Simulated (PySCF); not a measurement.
Family: O-capped tin trimers [(RSn)3O(OH)3(HCO2)3]+. Gas-phase values, no solvent. Each species was relaxed from one start; no search for lower structures was made at this level. In the def2 sets, heavy atoms carry core potentials.

The numbers are results of PySCF with ωB97X-D3(BJ)/def2-SVP // PBE0-D3(BJ)/def2-SVP, not measurements. All candidates: charge +1, multiplicity 1. Delta-SCF ions had no search for a lower state. Excitations are Tamm–Dancoff values on a coarser integration grid. The basis has no diffuse functions, so Rydberg states are missing or too high.

The LUMO comes out as -2.06 eV and the T1 excitation (TDA) comes out as 5.63 eV. The vertical electron affinity (Delta-SCF) comes out as 2.39 eV.

Q: Which member has these values?
A. [(CH3Sn)3O(OH)3(HCO2)3]+
B. [(i-C3H7Sn)3O(OH)3(HCO2)3]+
C. [(CF3Sn)3O(OH)3(HCO2)3]+
D. [(CF3CH2Sn)3O(OH)3(HCO2)3]+

A: B, [(i-C3H7Sn)3O(OH)3(HCO2)3]+. The others give [(CF3CH2Sn)3O(OH)3(HCO2)3]+: -2.43 eV, 6.30 eV, 2.73 eV; [(CH3Sn)3O(OH)3(HCO2)3]+: -2.03 eV, 6.26 eV, 2.29 eV; [(CF3Sn)3O(OH)3(HCO2)3]+: -3.14 eV, 5.85 eV, 3.38 eV
